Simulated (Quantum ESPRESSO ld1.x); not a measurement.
Species: Th I. Configuration: [Rn] 5f0.75 6d1.25 7s2 (fractional occupations, a model configuration). Calculated with ld1.x of Quantum ESPRESSO 7.5: Dirac Kohn-Sham, revPBE, spin-unpolarised, spherical densities, point nucleus; open shells are shared between the two j in proportion to 2j + 1.

X-ray form factor f0, the Fourier transform of the density (f0(0) = 90):

| sin(theta)/lambda (1/angstrom) | f0 (electrons) |
|---|---|
| 0.05 | 88.148 |
| 0.1 | 84.024 |
| 0.15 | 79.494 |
| 0.2 | 75.123 |
| 0.25 | 70.963 |
| 0.3 | 67.057 |
| 0.4 | 60.139 |
| 0.5 | 54.265 |
| 0.6 | 49.158 |
| 0.8 | 40.784 |
| 1 | 34.418 |
| 1.25 | 28.282 |
| 1.5 | 23.463 |
| 2 | 17.168 |

The run behind this took 0.93 s on one thread (processor not recorded).
